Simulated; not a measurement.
Reactions of `COCS[SiH3]`.

Gas-phase electronic energies from the program, PBE0-D4/def2-TZVP geometries. CCSD(T)/CBS adds triple-zeta CCSD(T) − MP2 to the extrapolated MP2 energy (def2 sets, frozen cores). This one scheme is used for every species, atoms too. DFT in def2-TZVPP. No spin–orbit coupling; open shells (•) take unrestricted orbitals. Spin–orbit coupling would lower the free atoms: a little for C, O, S, Si. Elements past krypton have def2 core potentials. Bonds to Sn are less sure, by a few kJ/mol each and by 10 to 20 or more in all where they break to atoms, as the def2 sets lack core-valence functions. One conformer a species, not always the lowest.

| reaction | ωB97M-V (kJ/mol) | ωB97X-V (kJ/mol) |
| --- | --- | --- |
| `COCS[SiH3]` → 2 C• + 8 H• + O• + S• + Si• | 4548 | 4553 |
| `COCS[SiH3]` + `C[S][AlH2]` → `[CH3][AlH][S]C` + `OCS[SiH3]` | -76 | -70 |
| `COCS[SiH3]` + `[CH3][AlH][SnH3]` → `[CH3][AlH][SnH2][SiH3]` + `COCS` | 27 | 26 |
| `COCS[SiH3]` → `CO[SiH](C)S` | -228 | -221 |
| `COCS[SiH3]` + H₂S → `[SiH3]SCS` + CH₃OH | -6 | -4 |
| `COCS[SiH3]` → `OCSC[SiH3]` | 23 | 26 |
| `COCS[SiH3]` + `OB(S)S` → `[SiH3]OB(S)S` + `COCS` | -30 | -31 |
| `COCS[SiH3]` → `COCS` + `[SiH2]` | 288 | 302 |
| `COCS[SiH3]` + `O[CH2][AlH][Cl]` → `[SiH3]O[CH2][AlH][Cl]` + `COCS` | -40 | -40 |
| `COCS[SiH3]` → `CO[SiH2]CS` | -97 | -92 |

Task: Give the CCSD(T)/CBS values in the same order. (Estimate.)

Result: The calculation gave: 4534, -78, 21, -228, -10, 21, -32, 293, -40, -98 kJ/mol.

Largest T1 diagnostic: 0.014, for `[SiH2]`.

Wall times of runs on species here (3 to 13 atoms): PBE0-D4/def2-TZVPP single point (18 runs), 0.25 to 8 s each on 2 to 4 threads, plus one NVIDIA H100 GPU for one of the runs; PBE0-D4/def2-TZVP vibrational analysis (11 runs), 0.9 s to 4.1 min each on 2 to 4 threads. They ran on various AMD EPYC, Arm Neoverse and Intel Xeon processors (where recorded). Some hosts and some GPUs were shared with other jobs. The program was a development build.
